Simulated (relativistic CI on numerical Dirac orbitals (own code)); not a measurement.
**Electric-dipole lines of Lr45+**

These numbers are calculated, not measured: Dirac-Coulomb-Breit CI, separate exchange-only KLI orbitals for each configuration, a model potential for QED, unscaled Slater integrals (own radial code, finite nucleus).

Configurations in the expansion (outside the closed core [Ar] 3d10): 4s²4p⁶4d¹⁰4f¹², 4s²4p⁶4d⁹4f¹³, 4s²4p⁶4d¹⁰4f¹¹5s, 4s²4p⁶4d⁸4f¹⁴, 4s²4p⁶4d¹⁰4f¹⁰5s², 4s²4p⁶4d¹⁰4f¹¹5p, 4s²4p⁵4d¹⁰4f¹³, 4s²4p⁶4d¹⁰4f¹⁰5s5p, 4s²4p⁶4d⁹4f¹²5s, 4s²4p⁴4d¹⁰4f¹⁴, 4s4p⁶4d¹⁰4f¹³, 4s²4p⁶4d⁸4f¹³5s, 4s²4p⁶4d¹⁰4f¹¹5f, 4s²4p⁶4d¹⁰4f¹¹6p, 4p⁶4d¹⁰4f¹⁴, 4s4p⁶4d⁹4f¹⁴. Levels of other configurations are missing.

| λ vac (nm) | Lower | Upper | A (s⁻¹) | gf | Branching (%) |
| --- | --- | --- | --- | --- | --- |
| 2.3828 | 4s²4p⁶4d¹⁰4f¹² ³H5 [5] | 4s²4p⁶4d⁹4f¹³ ¹H°5 [194] | 5.89e+11 | 5.51e-01 | 7.6 |
| 2.3961 | 4s²4p⁶4d¹⁰4f¹² ¹D2 [12] | 4s²4p⁶4d⁹4f¹³ ¹P°1 [197] | 3.45e+12 | 8.90e-01 | 59.6 |
| 2.4045 | 4s²4p⁶4d¹⁰4f¹² ³H4 [11] | 4s²4p⁶4d⁹4f¹³ ³G°3 [196] | 7.38e+12 | 4.48e+00 | 92.5 |
| 2.4340 | 4s²4p⁶4d¹⁰4f¹² ¹I6 [9] | 4s²4p⁶4d⁹4f¹³ ¹H°5 [194] | 6.95e+12 | 6.79e+00 | 90.4 |
| 2.4376 | 4s²4p⁶4d¹⁰4f¹² ¹G4 [6] | 4s²4p⁶4d⁹4f¹³ ³D°3 [191] | 2.93e+12 | 1.83e+00 | 50.5 |
| 2.4406 | 4s²4p⁶4d¹⁰4f¹² ³F3 [7] | 4s²4p⁶4d⁹4f¹³ ³D°3 [191] | 1.81e+12 | 1.13e+00 | 31.1 |
| 2.4462 | 4s²4p⁶4d¹⁰4f¹² ³H5 [5] | 4s²4p⁶4d⁹4f¹³ ³G°4 [190] | 4.22e+12 | 3.41e+00 | 69.5 |
| 2.4487 | 4s²4p⁶4d¹⁰4f¹² ³P2 [8] | 4s²4p⁶4d⁹4f¹³ ³P°2 [192] | 1.98e+12 | 8.89e-01 | 36.8 |
| 2.4574 | 4s²4p⁶4d¹⁰4f¹² ¹G4 [6] | 4s²4p⁶4d⁹4f¹³ ³G°4 [190] | 1.39e+12 | 1.14e+00 | 22.9 |
| 2.4696 | 4s²4p⁶4d¹⁰4f¹² ³P1 [10] | 4s²4p⁶4d⁹4f¹³ ³P°2 [192] | 2.09e+12 | 9.57e-01 | 38.9 |
| 2.4712 | 4s²4p⁶4d¹⁰4f¹² ³P2 [8] | 4s²4p⁶4d⁹4f¹³ ³D°3 [191] | 9.95e+11 | 6.38e-01 | 17.1 |
| 2.4940 | 4s²4p⁶4d¹⁰4f¹² ¹D2 [12] | 4s²4p⁶4d⁹4f¹³ ³F°2 [195] | 4.12e+12 | 1.92e+00 | 98.9 |
| 2.5022 | 4s²4p⁶4d¹⁰4f¹² ³H4 [11] | 4s²4p⁶4d⁹4f¹³ ³H°4 [193] | 1.72e+12 | 1.45e+00 | 96.3 |
| 2.6165 | 4s²4p⁶4d¹⁰4f¹² ³H6 [1] | 4s²4p⁶4d⁹4f¹³ ³H°5 [146] | 3.12e+11 | 3.52e-01 | 11.1 |
| 2.7212 | 4s²4p⁶4d¹⁰4f¹² ¹D2 [3] | 4s²4p⁶4d⁹4f¹³ ¹P°1 [126] | 2.01e+12 | 6.70e-01 | 52.6 |
| 2.7255 | 4s²4p⁶4d¹⁰4f¹² ³H6 [1] | 4s²4p⁶4d⁹4f¹³ ³G°5 [113] | 5.39e+12 | 6.60e+00 | 95.6 |
| 2.7309 | 4s²4p⁶4d¹⁰4f¹² ³F4 [2] | 4s²4p⁶4d⁹4f¹³ ³D°3 [114] | 3.70e+12 | 2.89e+00 | 83.0 |
| 2.7478 | 4s²4p⁶4d¹⁰4f¹² ³H5 [5] | 4s²4p⁶4d⁹4f¹³ ³H°5 [146] | 8.36e+11 | 1.04e+00 | 29.6 |
| 2.7655 | 4s²4p⁶4d¹⁰4f¹² ³F3 [7] | 4s²4p⁶4d⁹4f¹³ ³D°2 [147] | 2.38e+12 | 1.36e+00 | 64.3 |
| 2.7670 | 4s²4p⁶4d¹⁰4f¹² ³P2 [8] | 4s²4p⁶4d⁹4f¹³ ³D°1 [153] | 2.52e+12 | 8.66e-01 | 63.1 |
| 2.7740 | 4s²4p⁶4d¹⁰4f¹² ¹D2 [3] | 4s²4p⁶4d⁹4f¹³ ³D°3 [114] | 5.92e+11 | 4.78e-01 | 13.3 |
| 2.7802 | 4s²4p⁶4d¹⁰4f¹² ¹G4 [6] | 4s²4p⁶4d⁹4f¹³ ³F°3 [143] | 2.21e+12 | 1.79e+00 | 56.9 |
| 2.7842 | 4s²4p⁶4d¹⁰4f¹² ³F3 [7] | 4s²4p⁶4d⁹4f¹³ ³F°3 [143] | 1.27e+12 | 1.03e+00 | 32.8 |
| 2.7847 | 4s²4p⁶4d¹⁰4f¹² ³H5 [5] | 4s²4p⁶4d⁹4f¹³ ³G°4 [133] | 2.24e+12 | 2.34e+00 | 65.6 |
| 2.7911 | 4s²4p⁶4d¹⁰4f¹² ³P0 [4] | 4s²4p⁶4d⁹4f¹³ ¹P°1 [126] | 1.68e+12 | 5.87e-01 | 43.8 |
| 2.7993 | 4s²4p⁶4d¹⁰4f¹² ¹G4 [6] | 4s²4p⁶4d⁹4f¹³ ³G°4 [133] | 9.40e+11 | 9.94e-01 | 27.6 |
| 2.8048 | 4s²4p⁶4d¹⁰4f¹² ³P2 [8] | 4s²4p⁶4d⁹4f¹³ ³D°2 [147] | 1.14e+12 | 6.75e-01 | 31.0 |
| 2.8161 | 4s²4p⁶4d¹⁰4f¹² ¹I6 [9] | 4s²4p⁶4d⁹4f¹³ ³H°5 [146] | 1.63e+12 | 2.13e+00 | 57.6 |
| 2.8267 | 4s²4p⁶4d¹⁰4f¹² ¹D2 [3] | 4s²4p⁶4d⁹4f¹³ ¹D°2 [108] | 3.02e+12 | 1.81e+00 | 97.5 |
| 2.8412 | 4s²4p⁶4d¹⁰4f¹² ³F4 [2] | 4s²4p⁶4d⁹4f¹³ ³F°4 [101] | 2.19e+12 | 2.39e+00 | 96.0 |
| 2.8451 | 4s²4p⁶4d¹⁰4f¹² ³H6 [1] | 4s²4p⁶4d⁹4f¹³ ³H°6 [98] | 9.38e+11 | 1.48e+00 | 92.8 |
| 4.6794 | 4s²4p⁶4d¹⁰4f¹¹5s ⁵I°8 [14] | 4s²4p⁶4d¹⁰4f¹¹5p ⁵I8 [200] | 8.96e+11 | 5.00e+00 | 61.9 |
| 4.7131 | 4s²4p⁶4d¹⁰4f¹¹5s ⁵I°8 [14] | 4s²4p⁶4d¹⁰4f¹¹5p ⁵K9 [198] | 1.50e+12 | 9.47e+00 | 100.0 |
| 4.7262 | 4s²4p⁶4d¹⁰4f¹¹5s ³I°7 [15] | 4s²4p⁶4d¹⁰4f¹¹5p ⁵I8 [200] | 5.49e+11 | 3.13e+00 | 38.0 |
| 4.7315 | 4s²4p⁶4d¹⁰4f¹¹5s ³I°7 [15] | 4s²4p⁶4d¹⁰4f¹¹5p ³H6 [199] | 1.26e+12 | 5.48e+00 | 97.2 |
| 13.016 | 4s²4p⁶4d¹⁰4f¹¹5s ⁵I°8 [14] | 4s²4p⁶4d¹⁰4f¹¹5p ³K8 [97] | 2.56e+10 | 1.10e+00 | 38.6 |
| 13.221 | 4s²4p⁶4d¹⁰4f¹¹5s ⁵I°7 [26] | 4s²4p⁶4d¹⁰4f¹¹5p ⁵H6 [111] | 4.38e+10 | 1.49e+00 | 69.8 |
| 13.240 | 4s²4p⁶4d¹⁰4f¹¹5s ⁵I°8 [14] | 4s²4p⁶4d¹⁰4f¹¹5p ⁵H7 [96] | 4.42e+10 | 1.74e+00 | 72.5 |
| 13.241 | 4s²4p⁶4d¹⁰4f¹¹5s ³G°5 [16] | 4s²4p⁶4d¹⁰4f¹¹5p ³F4 [99] | 4.58e+10 | 1.08e+00 | 73.5 |
| 13.245 | 4s²4p⁶4d¹⁰4f¹¹5s ³H°6 [18] | 4s²4p⁶4d¹⁰4f¹¹5p ³G5 [102] | 4.51e+10 | 1.31e+00 | 72.9 |
| 13.305 | 4s²4p⁶4d¹⁰4f¹¹5s ³F°4 [17] | 4s²4p⁶4d¹⁰4f¹¹5p ³G5 [100] | 3.87e+10 | 1.13e+00 | 58.9 |
| 13.306 | 4s²4p⁶4d¹⁰4f¹¹5s ⁵I°6 [27] | 4s²4p⁶4d¹⁰4f¹¹5p ⁵K7 [112] | 3.91e+10 | 1.56e+00 | 59.3 |
| 13.312 | 4s²4p⁶4d¹⁰4f¹¹5s ¹H°5 [19] | 4s²4p⁶4d¹⁰4f¹¹5p ³H6 [103] | 3.98e+10 | 1.37e+00 | 60.2 |
| 13.326 | 4s²4p⁶4d¹⁰4f¹¹5s ³K°7 [36] | 4s²4p⁶4d¹⁰4f¹¹5p ³K8 [123] | 4.09e+10 | 1.85e+00 | 61.9 |
| 13.385 | 4s²4p⁶4d¹⁰4f¹¹5s ³I°7 [15] | 4s²4p⁶4d¹⁰4f¹¹5p ³K8 [97] | 4.05e+10 | 1.85e+00 | 61.2 |

Terms are leading LS components. Brackets give the number of a level in order of energy, since labels repeat. The list gives strong lines, with weight on those to low levels, without lines whose two gauges differ by over a factor of 2.5, among the lowest 200 of 2843 levels, so that lines to higher ones, which can be the strongest, are missing. Levels whose partners in the same complex of configurations lie outside the list can be far off, and so can their lines. Rates are taken at the computed energies, electric ones in the length gauge.

At this charge energies of transitions that change n are usually good to better than 1 %, and those within a shell (Δn = 0) to a few per cent.

LS names give the leading component of a level, which can be under half, so a name can repeat, a term be missing and a line seem to break the LS rules.

Run time: the run behind this took 1.9 s of wall time on one thread (processor not recorded).
